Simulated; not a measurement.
Cost and result up the ladder for Cu(acac)(C2Me2) (C₉H₁₃CuO₂) (25 atoms). Charge 0, multiplicity 1. Geometry: PBE-D4/def2-SVP.

Cartesian coordinates in Å:
```
Cu 0.0616 -0.7040 0.4300
O 0.9867 0.9973 0.6347
C 0.7464 1.9842 -0.1444
C 1.5443 3.2487 0.1236
C -0.1764 1.9954 -1.2195
C -1.0027 0.9208 -1.6321
C -1.9298 1.1475 -2.8139
O -1.0533 -0.2415 -1.0981
H 2.2285 3.4641 -0.7233
H 0.8777 4.1281 0.2336
H 2.1423 3.1210 1.0443
H -0.2593 2.9318 -1.7915
H -2.6854 1.9241 -2.5741
H -2.4493 0.2045 -3.0631
H -1.3676 1.5052 -3.7004
C -0.2416 -2.5488 1.0274
C -1.1839 -3.5276 0.4631
C 0.6420 -2.0180 1.7670
C 1.6544 -1.8354 2.8188
H -1.0061 -3.6735 -0.6217
H -1.0929 -4.5114 0.9699
H -2.2307 -3.1763 0.5686
H 1.7254 -2.7331 3.4684
H 1.4156 -0.9592 3.4551
H 2.6540 -1.6441 2.3776
```

The program on 4 threads of AMD EPYC 9R45 on a shared host. Times are rough, and most runs start from the orbitals of an earlier one. PBE0-D4/def2-TZVP serves as the yardstick here, not as an exact answer. Differences are given only for rows in sets of like size (and for xTB, whose basis is part of the method), since another set adds its own error. Binding counts from free atoms at the same level (Cu doublet, O triplet, C triplet, H doublet; other spins of the atoms weren't run), without zero-point energy or a counterpoise term.

Correlated methods freeze 20 core orbitals. The rows differ in basis, and correlated rows in double-zeta sets carry the largest basis error.

Correlated methods converge slowly with the basis, most of all in double-zeta sets.

| level | functions | wall time | binding energy per atom (eV) | difference from PBE0-D4/def2-TZVP (eV) | remarks |
| --- | --- | --- | --- | --- | --- |
| PBE-D4/def2-SVP | 250 | 2.3 s | 4.67 | – | – |
| LDA (SPW92)/def2-TZVP | 464 | 3 s | 5.14 | 0.67 | – |
| MP2/def2-SVP | 250 | 4.1 s | 4.36 | – | test for broken spin undecided |
| PBE0-D4/def2-SVP | 250 | 4.2 s | 4.55 | – | – |
| revPBE-D4/def2-TZVP | 464 | 4.6 s | 4.46 | -0.01 | – |
| PBE-D4/def2-TZVP (with forces) | 464 | 6.5 s | 4.58 | 0.11 | – |
| r2SCAN-D4/def2-TZVP | 464 | 8 s | 4.47 | 0.01 | – |
| PBE0-D4/def2-TZVP | 464 | 12 s | 4.47 | 0.00 | – |
